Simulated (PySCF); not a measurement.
C3H6O, charge -1, doublet, geometry from GFN2-xTB (a state made from the parent by changing its charge; the spin is typed, not shown lowest) (in this run its highest filled SCF level lies above zero, so its values depend strongly on the basis, on diffuse functions most of all). Base run: CCSD(T)/STO-3G in PySCF.

The PySCF input:
```python
from pyscf import gto, scf, cc

mol = gto.Mole()
mol.atom = '''
    C    -1.23000776   -0.01815569   -0.70402132
    C    -0.02294410    0.16394531    0.20501992
    C     1.28866707    0.16312758   -0.56711666
    O    -0.05904402   -0.27027316    1.44413418
    H    -1.22558377   -0.97844920   -1.26463982
    H    -1.27877931    0.78009714   -1.45933864
    H    -2.14688240    0.00862961   -0.11403996
    H     2.12329948    0.31597875    0.11806931
    H     1.48188848   -0.78357711   -1.11747293
    H     1.30411841    0.96600290   -1.31894310
'''
mol.basis = 'sto-3g'
mol.charge = -1
mol.spin = 1
mol.verbose = 4
mol.build()

mf = scf.UHF(mol)
mf.kernel()

mycc = cc.CCSD(mf)
mycc.kernel()
et = mycc.ccsd_t()
print('E(CCSD(T)) = %.10f' % (mycc.e_tot + et))
```

The base run was repeated with changes; each row names its change, and settings that it needs were set with it.

| change | ΔE vs base (mEh) | MP2 correlation (Eh) | CC correlation without the perturbative part (Eh) | basis functions |
|---|---|---|---|---|
| base | 0.000 | -0.17328 | -0.22910 | 26 |
| cc.direct = True | 0.000 | -0.17328 | -0.22910 | 26 |
| cc.conv_tol = 1e-5 | 0.000 | -0.17328 | -0.22910 | 26 |
| cc.diis_space = 3 | 0.000 | -0.17328 | -0.22910 | 26 |
| method = cisd | 23.718 | - | - | 26 |
| cc.level_shift = 0.2 | 0.000 | -0.17328 | -0.22910 | 26 |
| cart = on | 0.000 | -0.17328 | -0.22910 | 26 |
| method = mp2 | 58.594 | -0.17328 | - | 26 |
| frozen = 3 | 0.907 | -0.17227 | -0.22821 | 26 |
| frozen = 5 | 14.979 | -0.16028 | -0.21425 | 26 |

Open shells are given as the SCF converged; they aren't shown to be the lowest states, and a large step between rows can be another state.
